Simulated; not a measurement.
Results of a calculation; reference values are marked as such.
All-electron atom: Li+ in 1s1.75 2s0.25 (fractional occupations, a model configuration). Code: a radial shooting solver on a logarithmic mesh with Libxc functionals. Model: non-relativistic Kohn-Sham, exchange-only B88, spin-unpolarised, spherical densities, point nucleus.

X-ray form factor f0, the Fourier transform of the density (f0(0) = 2):

| sin(theta)/lambda (1/angstrom) | f0 (electrons) |
|---|---|
| 0.05 | 1.940 |
| 0.1 | 1.807 |
| 0.15 | 1.670 |
| 0.2 | 1.553 |
| 0.25 | 1.446 |
| 0.3 | 1.341 |
| 0.4 | 1.126 |
| 0.5 | 0.920 |
| 0.6 | 0.739 |
| 0.8 | 0.466 |
| 1 | 0.295 |
| 1.25 | 0.171 |
| 1.5 | 0.103 |
| 2 | 0.042 |

The calculation behind this needed 0.02 s (wall time) on one thread (processor not recorded).
